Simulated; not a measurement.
The numbers below are computed, except where a source is named.
Task: Coulomb parameter of the 4d shell of the niobium ion Nb2+ in the model configuration [Kr] 4d2 5s1, as a second difference U = [E(n + 1) + E(n - 1) - 2 E(n)] / (1)^2 with all orbitals relaxed. "Bare": the charge of the atom changes with n. "Screened": the 5s shell takes up the change at fixed total charge, which measures U(4d,4d) + U(5s,5s) - 2 U(4d,5s). Code: a radial shooting solver on a logarithmic mesh with Libxc functionals. Model: scalar-relativistic Kohn-Sham, PBE, spin-unpolarised, spherical densities, finite nucleus; Fermi nuclear charge, rms radius 4.324 fm. Estimate both.

Result: U(bare) = 11.197 eV, U(screened by 5s) = 1.322 eV, against the Slater integral F0(4d,4d) = 13.886 eV with frozen orbitals.

Cost: 5 timed runs behind this took 0.1 to 0.12 s of wall time each (median 0.12 s), on one thread (processor not recorded).
